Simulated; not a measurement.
Nudged elastic band run: CH$_{5}$B$_{2}$F

Input:

```yaml
crystal:
  periodic: [false, false, false]
  atoms:
    - { symbol: B, position_ang: [-0.197003, 1.241682, -1.025331] }
    - { symbol: B, position_ang: [0.56987, -0.020609, -0.201939] }
    - { symbol: C, position_ang: [-0.166486, -0.928935, 0.851921] }
    - { symbol: F, position_ang: [1.871452, -0.277822, -0.413821] }
    - { symbol: H, position_ang: [-0.752467, 1.069934, -2.086696] }
    - { symbol: H, position_ang: [-0.282013, 2.355845, -0.560221] }
    - { symbol: H, position_ang: [-1.257328, -0.792135, 0.906548] }
    - { symbol: H, position_ang: [0.251457, -0.699364, 1.850997] }
    - { symbol: H, position_ang: [0.050917, -1.994896, 0.661443] }
basis:
  gaussian: { orbitals: def2-SVP }
hamiltonian:
  xc: b3lyp
  dispersion: d4
neb:
  order_check: false
  images: 9
  f_tol: 0.05
  max_iterations: 51
  initial_path: idpp
  final_atoms:
    - { symbol: B, position_ang: [-0.11944631, 1.3310349, -0.91949465] }
    - { symbol: B, position_ang: [0.46511647, -0.15198143, -0.35574016] }
    - { symbol: C, position_ang: [-0.17088874, -0.91678777, 0.86471113] }
    - { symbol: F, position_ang: [1.53069041, -0.72692243, -0.93778597] }
    - { symbol: H, position_ang: [-0.97399605, 1.39815268, -1.77335062] }
    - { symbol: H, position_ang: [0.24118232, 2.38670015, -0.45158597] }
    - { symbol: H, position_ang: [-0.29065319, -1.98935436, 0.63095924] }
    - { symbol: H, position_ang: [-1.13507547, -0.51788826, 1.21519209] }
    - { symbol: H, position_ang: [0.54146956, -0.85925347, 1.70999592] }
```

Launched with:

```bash
$ dft run input.yaml --threads 1 --pin off --max-ram 2048MiB --backend cpu --events-out ev --progress --plain --runs-dir out
```

Output, in part (warnings, iteration lines, the closing report on the highest movable image, with atoms numbered from 0):

```
NEB end point (image 0): max|allowed force component| = 1.489e-2 eV/Å (the criterion of neb.relax_end_points is 1.000e-2)
NEB end point (image 10): max|allowed force component| = 6.457e-3 eV/Å (the criterion of neb.relax_end_points is 1.000e-2)
NEB iter   1: max|band force component| = 7.424e-1 eV/Å  barrier→ = 0.0499 eV  barrier← = 0.0499 eV  Δτ_max = 0.0549 Å  (251 SCF iters)
NEB iter   2: max|band force component| = 3.445e-1 eV/Å  barrier→ = 0.0169 eV  barrier← = 0.0169 eV  CI = image 5  Δτ_max = 0.0486 Å  (216 SCF iters)
NEB iter   3: max|band force component| = 4.854e-1 eV/Å  barrier→ = 0.0190 eV  barrier← = 0.0190 eV  CI = image 7  Δτ_max = 0.0242 Å  (221 SCF iters)
NEB iter   4: max|band force component| = 1.427e-1 eV/Å  barrier→ = 0.0118 eV  barrier← = 0.0118 eV  CI = image 4  Δτ_max = 0.0238 Å  (212 SCF iters)
NEB iter   5: max|band force component| = 4.562e-2 eV/Å  barrier→ = 0.0116 eV  barrier← = 0.0117 eV  CI = image 4  Δτ_max = 0.0000 Å  (418 SCF iters)
Total energy: -5185.06275142 eV, -190.5475415529 hartree
Atom 0 at    -0.067831     1.381840    -0.831189 Å, force     0.001298     0.003845    -0.001029 eV/Å
Atom 1 at     0.503567    -0.127895    -0.312275 Å, force     0.017216    -0.007618    -0.005920 eV/Å
Atom 2 at    -0.202559    -0.997950     0.792856 Å, force    -0.006953     0.014949    -0.005801 eV/Å
Atom 3 at     1.627840    -0.610249    -0.867738 Å, force    -0.004637     0.000665     0.005396 eV/Å
Atom 4 at    -0.843971     1.495528    -1.751868 Å, force    -0.005920    -0.002121     0.002653 eV/Å
Atom 5 at     0.256547     2.411824    -0.285979 Å, force    -0.003270     0.001252     0.001155 eV/Å
Atom 6 at    -1.256626    -1.194619     0.527368 Å, force     0.000756    -0.000644    -0.001769 eV/Å
Atom 7 at    -0.234217    -0.444156     1.748960 Å, force     0.004209    -0.002620     0.000788 eV/Å
Atom 8 at     0.305650    -1.960624     0.962765 Å, force    -0.002699    -0.007708     0.004527 eV/Å
Dipole moment:    -0.196672     0.010387     0.147942 e Å
```

The run converged. A vibrational analysis at the climbing image gives one clearly imaginary mode, 93i cm⁻¹: a first-order saddle point.

Final band (atoms are numbered from 1 in the order of the input):

| image | path coordinate (Å) | energy (eV) | dihedral F4–B2–C3–H7 (°) |
| --- | --- | --- | --- |
| 0 | 0.00 | 0.000 | -172 |
| 1 | 0.32 | 0.001 | -161 |
| 2 | 0.64 | 0.004 | -150 |
| 3 | 0.96 | 0.009 | -138 |
| 4 | 1.28 | 0.012 | -125 |
| 5 | 1.61 | 0.011 | -111 |
| 6 | 1.94 | 0.007 | -97 |
| 7 | 2.27 | 0.003 | -84 |
| 8 | 2.60 | 0.001 | -71 |
| 9 | 2.93 | 0.000 | -58 |
| 10 | 3.26 | 0.000 | -46 |

Time of the run: 120 s on 1 thread of Arm Neoverse V2, on a shared host, peak memory 0.15 GiB.
